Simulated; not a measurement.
Question: The thorium ion Th11+ is in [Xe] 4f14 5d10 6s1. Method: Dirac Kohn-Sham, PBE, spin-unpolarised, spherical densities, finite nucleus; Fermi nuclear charge, rms radius of each element as measured or else 0.836 A^(1/3) + 0.57 fm; computed with a radial shooting solver on a logarithmic mesh with Libxc functionals. Sub-shells are occupied by j as written (lower j first in brackets). One electron is removed from 5p3/2, 6s1/2, 5d3/2, 5d5/2 in turn, with full relaxation. Which removal costs least, and what does each cost?

Answer: 6s1/2 185.01 eV; 5d5/2 243.39 eV; 5d3/2 250.90 eV; 5p3/2 337.12 eV. The 6s1/2 electron leaves first.

Run times: 5 timed runs behind this took 0.15 to 0.16 s of wall time each (median 0.16 s), on one thread (processor not recorded).
